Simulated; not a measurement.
**Cost against result**

Saddle point of CH₄Cl₂Zn, singlet (ZnCl₂ + CH₄ → CH₃ClZn ([CH3][Zn][Cl]) + HCl; bonds formed: Zn1–C5, Cl2–H4; bonds broken: Zn1–Cl2, H4–C5), PBE0-D4/def2-TZVP structure:

```xyz
8
angstrom
Zn -0.7894 0.1439 -0.8578
Cl -0.3947 -2.2612 -0.4312
Cl -2.1015 0.9633 -2.2864
H 0.1931 -1.0176 0.2062
C 0.5864 0.4144 0.6390
H 0.0163 1.0182 1.3490
H 1.1593 -0.2958 1.2480
H 1.3304 1.0348 0.1332
```

Barriers are electronic and count from the start structure reached by relaxing down the imaginary mode.

Program: an electronic-structure code. Basis: as named in each row. Cores are frozen in the correlated methods. The 3s and 3p shells of Cu and Zn are frozen; filled d shells are correlated. B3LYP uses VWN-RPA correlation. Extrapolation: Hartree–Fock as exp(−7.88 √X), correlation as X^−2.97.

Times are rough, for one single point on 8 threads of a shared host (Intel Xeon).

The estimate by CCSD(T) at an estimated basis limit (MP2 extrapolated from triple and quadruple zeta, plus CCSD(T) − MP2 in triple zeta) is 204.2 kJ/mol.

| method | basis | time (s) | barrier (kJ/mol) | method less estimate |
| --- | --- | --- | --- | --- |
| SPW92 | def2-SVP | under 1 | 125.9 | -78.2 |
| PBE-D4 | def2-SVP | 1 | 159.6 | -44.6 |
| B3LYP-D4 | 6-31G | 2 | 198.4 | -5.8 |
| HF | STO-3G | 2 | 471.2 | 267.0 |
| PBE0-D4 | def2-SVP | 2 | 176.9 | -27.3 |
| SPW92 | def2-TZVPP | 2 | 135.3 | -68.8 |
| BLYP-D4 | def2-TZVPP | 3 | 189.8 | -14.3 |
| PBE-D4 | def2-TZVPP | 3 | 169.2 | -35.0 |
| BHLYP-D4 | def2-TZVPP | 4 | 220.0 | 15.8 |
| CCSD(T) | def2-SVP | 4 | 210.6 | 6.5 |
| B3LYP-D4 | def2-TZVPP | 4 | 200.4 | -3.8 |
| wB97M-V | def2-SVP | 4 | 187.8 | -16.4 |
| r2SCAN-D4 | def2-TZVPP | 4 | 180.9 | -23.3 |
| CAM-B3LYP-D4 | def2-TZVPP | 5 | 203.8 | -0.3 |
| PBE0-D4 | def2-TZVPP | 5 | 184.6 | -19.6 |
| RPA on PBE | def2-TZVPP | 5 | 201.2 | -3.0 |
| PBE-D4 | STO-3G | 6 | 261.9 | 57.7 |
| r2SCAN0-D4 | def2-TZVPP | 6 | 191.7 | -12.5 |
| B2PLYP | def2-TZVPP | 6 | 204.1 | -0.1 |
| PBE-QIDH | def2-TZVPP | 6 | 195.6 | -8.6 |
| wB97M-V | def2-TZVPP | 8 | 199.7 | -4.5 |
| B97M-V | def2-TZVPP | 8 | 202.5 | -1.7 |
| wB97X-V | def2-TZVPP | 8 | 204.3 | 0.1 |
| MP2 | def2-QZVPP | 22 | 197.9 | -6.3 |
| CCSD(T) | def2-TZVPP | 80 | 201.8 | -2.4 |

All methods are single points on the PBE0-D4 structures.

T1 diagnostic: at most 0.013.

Labels in which every atom is bracketed show which atoms are joined, not bond orders.
